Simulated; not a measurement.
Species: Yb III. Configuration: [Xe] 4f14.

Method: scalar-relativistic Kohn-Sham, LDA (Slater exchange, Perdew-Wang correlation), spin-polarised, spherical densities, point nucleus; computed with a radial shooting solver on a logarithmic mesh with Libxc functionals.

Energy parts (eV):
total: -382332.73
kinetic: 416608.59
electron-nucleus: -940435.30
Hartree: 149217.39
exchange-correlation: -7723.42

Orbitals (lengths in bohr, moments of r in powers of bohr; <r^-3> diverges for s and p1/2):
| orbital | occ. | eigenvalue (eV) | <r^-3> | <r^2> |
|---|---|---|---|---|
| 1s | 2 | -61206.74 | - | 0.0005304 |
| 2s | 2 | -10383.27 | - | 0.008219 |
| 2p | 6 | -9156.275 | 15960 | 0.006718 |
| 3s | 2 | -2351.110 | - | 0.05378 |
| 3p | 6 | -1981.300 | 3481 | 0.05427 |
| 3d | 10 | -1530.317 | 457.8 | 0.04513 |
| 4s | 2 | -473.6988 | - | 0.2692 |
| 4p | 6 | -352.2694 | 792.4 | 0.3062 |
| 4d | 10 | -192.4659 | 87.60 | 0.3651 |
| 4f | 14 | -17.9608 | 12.35 | 0.8323 |
| 5s | 2 | -70.0146 | - | 1.642 |
| 5p | 6 | -42.4217 | 96.42 | 2.364 |

The highest occupied level is 4f at -17.961 eV. Summed over all electrons, <r^2> = 36.09 bohr^2, which gives a Langevin (diamagnetic) susceptibility term of -28.6 x 10^-6 cm^3/mol. The density falls to 0.001 e/bohr^3 at r = 3.29 bohr. For comparison, the ionisation energy in NIST's Atomic Spectra Database is 25.05 eV (semi-empirical). In exact Kohn-Sham theory the highest level is minus the ionisation energy, but local and semilocal functionals leave it too shallow, through self-interaction and a potential that decays too fast; potentials with the right tail come closer.

Run time: the run behind this took 0.42 s of wall time on one thread (processor not recorded).
